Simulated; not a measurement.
The gold ion Au13+, 66 electrons, occupied as [Kr] 4d10 4f14 5s2 5p4.

Calculated with a radial shooting solver on a logarithmic mesh with Libxc functionals: Dirac Kohn-Sham, PBE, spin-unpolarised, spherical densities, finite nucleus; open shells are shared between the two j in proportion to 2j + 1; Fermi nuclear charge, rms radius 5.4371 fm.

Energy parts (hartree):
| part | energy |
|---|---|
| total | -18991.1054 |
| kinetic | 21810.2614 |
| electron-nucleus | -47204.5146 |
| Hartree | 6759.3652 |
| exchange-correlation | -356.2175 |

Orbitals (lengths in bohr, moments of r in powers of bohr; <r^-3> diverges for s and p1/2):
orbital,occ.,eigenvalue (hartree),<r^-3>,<r^2>,<r>,<1/r>,small-component weight
1s1/2,2,-2971.861,-,0.0003934,0.01687,95.68,9.00e-02
2s1/2,2,-531.7524,-,0.005939,0.07046,23.52,2.06e-02
2p1/2,2,-510.4794,-,0.004201,0.05798,23.49,2.07e-02
2p3/2,4,-443.0157,20510,0.005389,0.06653,19.14,1.84e-02
3s1/2,2,-132.5669,-,0.03855,0.1833,8.637,6.89e-03
3p1/2,2,-122.9678,-,0.03514,0.1735,8.553,6.84e-03
3p3/2,4,-108.0695,4773,0.04155,0.1892,7.419,6.17e-03
3d3/2,4,-92.08538,833.9,0.03186,0.1647,7.318,6.06e-03
3d5/2,6,-88.88059,691.6,0.03360,0.1695,7.059,5.88e-03
4s1/2,2,-35.93857,-,0.1865,0.4064,3.658,2.34e-03
4p1/2,2,-31.83234,-,0.1901,0.4086,3.550,2.25e-03
4p3/2,4,-28.24731,1153,0.2223,0.4422,3.159,1.99e-03
4d3/2,4,-21.51058,181.1,0.2335,0.4497,2.960,1.80e-03
4d5/2,6,-20.83945,146.9,0.2447,0.4605,2.870,1.73e-03
4f5/2,6,-12.16824,31.26,0.2777,0.4821,2.522,1.38e-03
4f7/2,8,-12.02301,29.75,0.2844,0.4880,2.489,1.35e-03
5s1/2,2,-12.58153,-,0.8478,0.8725,1.583,6.82e-04
5p1/2,1.33333,-11.12395,-,0.9379,0.9163,1.489,6.20e-04
5p3/2,2.66667,-10.34145,256.0,1.069,0.9789,1.368,5.61e-04
5d3/2,0,-8.10756,35.11,1.345,1.095,1.201,4.54e-04
5d5/2,0,-7.97758,28.87,1.391,1.114,1.178,4.43e-04
6s1/2,0,-6.37089,-,2.853,1.604,0.8498,2.85e-04

The highest occupied level is 5p3/2 at -281.41 eV. For comparison, the ionisation energy in NIST's Atomic Spectra Database is 299 eV (theoretical). In exact Kohn-Sham theory the highest level is minus the ionisation energy, but local and semilocal functionals leave it too shallow, through self-interaction and a potential that decays too fast; potentials with the right tail come closer. Summed over all electrons, <r^2> = 14.47 bohr^2, which gives a Langevin (diamagnetic) susceptibility term of -11.5 x 10^-6 cm^3/mol. The electron density at the nucleus is 2.144e+06 e/bohr^3.

Beside tabulated values, note that spin-unpolarised runs miss the spin-polarisation part of the exchange energy of open shells.

The run behind this took 0.21 s on one thread (processor not recorded).
